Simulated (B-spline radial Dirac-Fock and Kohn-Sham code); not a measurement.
# Compton profile of Bk⁴⁷⁺

System: the Bk⁴⁷⁺ ion, configuration [Kr] 4d10 4f4.

Input of the calculation (task.json; shells as n, l, electrons):

```json
{"items": [{
  "Z": 97,
  "q": 47,
  "cfg": [[1, 0, 2], [2, 0, 2], [2, 1, 6], [3, 0, 2], [3, 1, 6], [3, 2, 10], [4, 0, 2], [4, 1, 6], [4, 2, 10], [4, 3, 4]],
  "A": 247,
  "rrms": 5.8153,
  "do": ["scatter"],
  "s": [0.0, 0.05, 0.1, 0.15, 0.2, 0.25, 0.3, 0.35, 0.4, 0.45, 0.5, 0.6, 0.7, 0.8, 0.9, 1.0, 1.1, 1.2, 1.4, 1.6, 1.8, 2.0, 2.5, 3.0, 3.5, 4.0, 5.0, 6.0],
  "pz": [0, 0.1, 0.2, 0.3, 0.4, 0.5, 0.6, 0.8, 1.0, 1.2, 1.4, 1.6, 1.8, 2.0, 2.5, 3.0, 4.0, 5.0, 7.0, 10.0, 15.0, 20.0, 30.0, 40.0, 60.0, 100.0],
  "hv_scatter": [2000, 5000, 20000, 50000, 100000, 200000, 500000, 1000000]
}]}
```

Run with: `python xray_run.py task.json out`

Level of theory: the impulse approximation on Dirac-Fock densities; a B-spline atomic structure program. pz is in atomic units of momentum; subshell profiles are per electron, for a selection of subshells; open shells are spread over both j values by their weights.

```
 pz   J total   J 2p3/2   J 3d3/2   J 4f5/2   J 4f7/2
  0     1.912    0.0143    0.0225    0.0370    0.0374
0.6     1.908    0.0143    0.0225    0.0370    0.0374
0.8     1.905    0.0143    0.0225    0.0370    0.0374
  1     1.900    0.0143    0.0225    0.0370    0.0374
1.2     1.895    0.0143    0.0225    0.0370    0.0374
1.4     1.888    0.0143    0.0225    0.0370    0.0374
1.6     1.881    0.0143    0.0225    0.0370    0.0374
1.8     1.872    0.0143    0.0225    0.0370    0.0374
  2     1.863    0.0143    0.0225    0.0370    0.0374
2.5     1.834    0.0143    0.0225    0.0370    0.0374
  3     1.798    0.0143    0.0225    0.0370    0.0374
  4     1.705    0.0143    0.0225    0.0369    0.0374
  5     1.584    0.0143    0.0224    0.0367    0.0371
  7     1.294    0.0142    0.0223    0.0349    0.0352
 10    0.8825    0.0140    0.0214    0.0274    0.0274
 15    0.4977    0.0132    0.0175    0.0118    0.0115
 20    0.3124    0.0117    0.0119   0.00384   0.00366
 30    0.1359   0.00779   0.00390  0.000372  0.000338
 40   0.06679   0.00440   0.00112  4.46e-05  3.87e-05
 60   0.02221   0.00118  0.000108  1.39e-06  1.08e-06
100  0.005433  0.000102  3.07e-06    < 1e-6    < 1e-6
```

J(0) = 1.912. The 4d5/2 subshell gives the largest part, 16 %.

Mean momentum ⟨p⟩ by subshell (a.u.): 1s1/2 124, 2s1/2 43.9, 2p1/2 56.7, 2p3/2 44.0, 3s1/2 21.7, 3p1/2 25.8, 3p3/2 22.0, 3d3/2 26.4, 3d5/2 25.3, 4s1/2 12.4, 4p1/2 14.0, 4p3/2 12.6, 4d3/2 14.3, 4d5/2 13.8, 4f5/2 15.5, 4f7/2 15.3.
